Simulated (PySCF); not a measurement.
Fine-structure interval of Hs⁶³⁺ by level of theory

Hs⁶³⁺ [Kr] 4d9 [4d3/2^4 4d5/2^5, M_J = 5/2] → Hs⁶³⁺ [Kr] 4d9 [4d3/2^3 4d5/2^6, M_J = 3/2], as a difference of total energies. Calculation: PySCF 2.14, in an uncontracted even-tempered set (15 s from 12 bohr⁻², ratio 2.8; 14 p from 15 bohr⁻², ratio 2.8; 9 d from 15 bohr⁻², ratio 2.8; 3 f from 63 bohr⁻², ratio 3); the two-component X2C-1e Hamiltonian. Correlated levels: [Ar] 3d10 frozen; the 86 highest virtual spinors dropped. "Screened" scales the spin-orbit matrix elements by Boettger's factors to mimic the two-electron term; Breit and QED terms are absent.

| method | fine-structure interval (cm⁻¹) |
| --- | --- |
| GHF (screened spin-orbit) | 1054700 |
| GMP2 (screened spin-orbit) | 1055500 |
| GHF (bare spin-orbit) | 1164800 |
